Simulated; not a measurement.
Species: BiBr (charge 0, triplet). 
Structure (B3LYP-D3(BJ)/def2-TZVP minimum search):
SMILES: [Bi][Br]
```xyz
2

Bi     0.0000     0.0000    -0.7739
Br     0.0000     0.0000     1.8353
```
Charge 0, spin multiplicity 3.

Quantity: vertical ionisation energy (to the doublet state of charge +1; each state is the SCF solution reached for its spin), in eV. Correlated levels leave the core frozen; radicals and triplets are spin-unrestricted; no spin-orbit term is included. Frozen are the shells of the preceding noble gas and the d and f shells that filled before the atom's block. In def2 rows, elements after Kr have scalar-relativistic effective core potentials. CBS marks a two-point X^-3 extrapolation of the correlation energy; Hartree-Fock from the larger set.

```json
[
 {"level": "SVWN5/def2-TZVPD", "program": "unnamed code", "vertical ionisation energy (eV)": "8.28"},
 {"level": "PBE/def2-TZVPD", "program": "unnamed code", "vertical ionisation energy (eV)": "…"},
 {"level": "r2SCAN/def2-TZVPD", "program": "unnamed code", "vertical ionisation energy (eV)": "8.38"},
 {"level": "B3LYP/def2-TZVPD", "program": "unnamed code", "vertical ionisation energy (eV)": "8.27"},
 {"level": "PBE0/def2-TZVPD", "program": "unnamed code", "vertical ionisation energy (eV)": "8.36"},
 {"level": "BHLYP/def2-TZVPD", "program": "unnamed code", "vertical ionisation energy (eV)": "8.37"},
 {"level": "CAM-B3LYP/def2-TZVPD", "program": "unnamed code", "vertical ionisation energy (eV)": "8.42"},
 {"level": "wB97M-V/def2-TZVPD", "program": "unnamed code", "vertical ionisation energy (eV)": "8.38"},
 {"level": "wB97X-V/def2-TZVPD", "program": "unnamed code", "vertical ionisation energy (eV)": "…"},
 {"level": "CCSD/def2-SVPD", "program": "unnamed code", "vertical ionisation energy (eV)": "…"},
 {"level": "CCSD/def2-TZVPPD", "program": "unnamed code", "vertical ionisation energy (eV)": "8.32"},
 {"level": "CCSD/def2-QZVPPD", "program": "unnamed code", "vertical ionisation energy (eV)": "8.36"},
 {"level": "CCSD/CBS(def2-TZVPPD,def2-QZVPPD)", "program": "unnamed code", "vertical ionisation energy (eV)": "8.41"},
 {"level": "CCSD(T)/def2-SVPD", "program": "unnamed code", "vertical ionisation energy (eV)": "…"},
 {"level": "CCSD(T)/def2-TZVPPD", "program": "unnamed code", "vertical ionisation energy (eV)": "…"},
 {"level": "CCSD(T)/def2-QZVPPD", "program": "unnamed code", "vertical ionisation energy (eV)": "8.32"},
 {"level": "CCSD(T)/CBS(def2-TZVPPD,def2-QZVPPD)", "program": "unnamed code", "vertical ionisation energy (eV)": "8.37"}
]
```

Question: Complete the blanks.

Answer: 
- PBE/def2-TZVPD, vertical ionisation energy (eV): 8.12
- wB97X-V/def2-TZVPD, vertical ionisation energy (eV): 8.33
- CCSD/def2-SVPD, vertical ionisation energy (eV): 8.25
- CCSD(T)/def2-SVPD, vertical ionisation energy (eV): 8.18
- CCSD(T)/def2-TZVPPD, vertical ionisation energy (eV): 8.26
